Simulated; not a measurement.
Reactions of H6OSi2 (`O[SiH2][SiH3]`).

Gas-phase electronic energies from the program, PBE0-D4/def2-TZVP geometries. CBS: MP2 limit from def2 TZ/QZ plus the TZ coupled-cluster correction, frozen cores. This one scheme is used for every species, atoms too. DFT in def2-TZVPP. Open shells (•) are unrestricted, without spin–orbit coupling. Spin–orbit coupling would lower the free atoms: a little for F. Bonds to Br are less sure, by a few kJ/mol each and by 10 to 20 or more in all where they break to atoms, as the def2 sets lack core-valence functions. Scalar relativity is left out up to krypton. One conformer a species, not always the lowest. Close contacts that the SMILES don't draw, and that count in the energies: H···Al 2.01 Å in `[AlH2][SiH2][SiH2][SiH3]`.

```csv
reaction,PBE0-D4 (eV),HF/CBS(def2) (eV),CCSD(T)/CBS(def2) (eV)
`O[SiH2][SiH3]` + `O[Si]Br` → `[SiH3]O[Si]Br` + `O[SiH3]`,-0.88,-1.35,-1.09
`O[SiH2][SiH3]` + `[SiH3]`• → `O[SiH2][SiH2]`• + SiH₄,-0.14,-0.13,-0.15
`O[SiH2][SiH3]` + `[AlH2][SiH3]` → `[AlH2][SiH2][SiH2][SiH3]` + H₂O,0.27,1.08,0.45
`O[SiH2][SiH3]` + `NBO` → `NBO[SiH3]` + `O[SiH3]`,-0.78,-1.28,-0.99
`O[SiH2][SiH3]` + F• → `O[SiH2][SiH2]`• + H–F,-2.06,-1.02,-2.11
`O[SiH2][SiH3]` + `CC(O)=S` → `CC(=S)O[SiH2]O` + SiH₄,-0.69,-1.05,-0.90
`O[SiH2][SiH3]` + `O[SiH](O)[SiH3]` → `O[SiH]([SiH3])O[SiH3]` + `O[SiH3]`,-0.92,-1.40,-1.12
`O[SiH2][SiH3]` + `C=C` → `C=C[SiH2]O` + SiH₄,-0.05,-0.21,-0.14
`O[SiH2][SiH3]` + `[OH][Al]([OH])[O][SiH3]` → `[OH][Al]([O][SiH3])[O][SiH3]` + `O[SiH3]`,-0.99,-1.53,-1.18
`O[SiH2][SiH3]` + `S[SiH2]Cl` → `O[SiH2]S[SiH2]Cl` + SiH₄,-0.84,-0.89,-0.91
```

Largest T1 diagnostic: 0.017, for `CC(O)=S`.

Wall times of runs on species here (2 to 13 atoms): PBE0-D4/def2-TZVPP single point (23 runs), 0.15 to 10 s each on 2 to 8 threads, plus one NVIDIA H100 GPU for one of the runs; PBE0-D4/def2-TZVP vibrational analysis (20 runs), 0.8 s to 4 min each on 2 to 8 threads, plus one NVIDIA H100 GPU for 2 of the runs. They ran on AMD EPYC 7R13 or Arm Neoverse V1 (where recorded). Some hosts and some GPUs were shared, so the times are rough. The program was a development build.
